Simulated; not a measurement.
Reactions of CH$_{9}$FN$_{2}$Si$_{2}$ (`N[SiH2]C[SiH](N)F`).

Calculated with an electronic-structure code (gas phase, PBE0-D4/def2-TZVP geometries, no zero-point term in ΔE). CCSD(T)/CBS is the MP2 limit (def2-TZVPP, def2-QZVPP) plus CCSD(T) − MP2 in def2-TZVPP, frozen cores. This one scheme is used for every species, atoms too. Functionals use def2-TZVPP. No spin–orbit coupling; open shells (•) take unrestricted orbitals. Spin–orbit coupling would lower the free atoms: a little for C, F, Si. One conformer a species, not always the lowest.

```csv
reaction,HF/CBS(def2) (eV),PBE-D4 (eV),ωB97X-V (eV),CCSD/CBS(def2) (eV),CCSD(T)/CBS(def2) (eV)
`N[SiH2]C[SiH](N)F` + H₂ → `N[SiH2]C[SiH2]N` + H–F,1.53,1.46,1.53,1.49,1.51
`N[SiH2]C[SiH](N)F` → `C[SiH2]N` + `N[Si]F`,1.45,1.56,1.71,1.62,1.65
`N[SiH2]C[SiH](N)F` → C• + F• + 9 H• + 2 N• + 2 Si•,40.85,56.70,56.58,55.67,56.38
`N[SiH2]C[SiH](N)F` + `N[SiH2][SiH2]Cl` → `N[SiH2]C[SiH](N)Cl` + `N[SiH2][SiH2]F`,0.19,0.15,0.15,0.17,0.16
`N[SiH2]C[SiH](N)F` + `N[SiH](N)F` → `N[Si@H](F)N[Si@H](N)F` + `C[SiH2]N`,-0.73,-0.51,-0.58,-0.61,-0.59
`N[SiH2]C[SiH](N)F` + H₂ → `C[SiH2]N` + `N[SiH2]F`,-0.34,0.11,0.03,-0.01,0.05
`N[SiH2]C[SiH](N)F` → `NC[SiH](N)F` + `[SiH2]`,3.78,4.00,4.10,4.00,4.06
`N[SiH2]C[SiH](N)F` + `CC(N)N` → `CC(N)[SiH2]N` + `NC[SiH](N)F`,0.74,0.74,0.74,0.76,0.77
`N[SiH2]C[SiH](N)F` → `C[Si@H](N)[Si@@H](N)F`,0.41,0.24,0.36,0.39,0.39
`N[SiH2]C[SiH](N)F` + `N[Si@H](Cl)O[Si@@H](N)O` → `N[Si@H](F)O[Si@@H](N)O` + `N[SiH2]C[SiH](N)Cl`,-0.09,-0.11,-0.11,-0.11,-0.12
```

Largest T1 diagnostic: 0.014, for `[SiH2]`.

Wall times of runs on species here (2 to 12 atoms): CCSD(T)/def2-QZVPP single point (4 runs), 0.15 s to 3.8 min each on 2 threads; PBE0-D4/def2-TZVP vibrational analysis (11 runs), 0.15 s to 3.5 min each on 2 to 4 threads. They ran on Arm Neoverse V1 or Intel Xeon Platinum 8259CL (where recorded). Some hosts were shared, so the times are rough. The program was a development build.
